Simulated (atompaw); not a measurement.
Pseudopotential generation for aluminium: PAW (atompaw), LDA (PW92), scalar-relativistic.

- Element: aluminium (Al)
- Generator: atompaw 4.2.0.5
- Type: PAW
- Functional: LDA (PW92)
- Relativity: scalar-relativistic
- Frozen core: [Ne]
- Valence charge: 3
- Reference configuration: 3s1.75 3p1.25
- Partial waves: 3s (bound): rc 2.15 bohr; 3s channel at 0.05 Ry: rc 2.40 bohr; 3p (bound): rc 2.40 bohr; 3p channel at 2.85 Ry: rc 2.40 bohr
- Local potential: ultrasoft scheme with l = 2 at 0 Ry, radius 2.10 bohr
- Core correction: smooth core density matched at 1.75 bohr
- Augmentation charge: besselshape compensation charge, radius 2.15 bohr; PAW radius 2.40 bohr; waves and projectors: modrrkj vanderbiltortho

(1) Is a potential produced?

## Answers

(1) No. atompaw 4.2.0.5 stopped with "atompaw: The overlap operator has at least one negative eigenvalue!": the overlap operator built from these waves and projectors is not positive definite.

Time and hardware: the atompaw run behind this lasted 1.6 s of wall time on one thread (processor not recorded).
